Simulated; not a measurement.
The numbers below are computed, except where a source is named.
Species: Mn4+. Configuration: [Ne] 3s2 3p5 3d3 4f1 (not the ground configuration).

Code: a radial shooting solver on a logarithmic mesh with Libxc functionals. Model: non-relativistic Kohn-Sham, TPSS, spin-unpolarised, spherical densities, point nucleus; meta-GGA in the generalised Kohn-Sham scheme.

Energy parts (Ry):
part                       energy
total                 -2286.39328
kinetic                2284.77360
electron-nucleus      -5321.22028
Hartree                 848.80206
exchange-correlation    -98.74866

Orbitals (lengths in bohr, moments of r in powers of bohr; r(max) is where P^2 peaks; r(90%) holds 90 % of the orbital's charge):
orbital  occ.  eigenvalue (Ry)   r(max)  r(90%)
1s          2        -475.3640  0.04053   0.110
2s          2        -59.85523   0.2347   0.436
2p          6        -52.05017   0.1892   0.406
3s          2        -11.46730   0.7299    1.23
3p          5         -9.17002   0.7350    1.29
3d          3         -5.45654   0.6937    1.46
4f          1         -1.38426    3.158    5.02

The highest occupied level is 4f at -18.834 eV. The density falls to 0.001 e/bohr^3 at r = 4.23 bohr.

Timing: the run behind this took 0.06 s of wall time on one thread (processor not recorded).
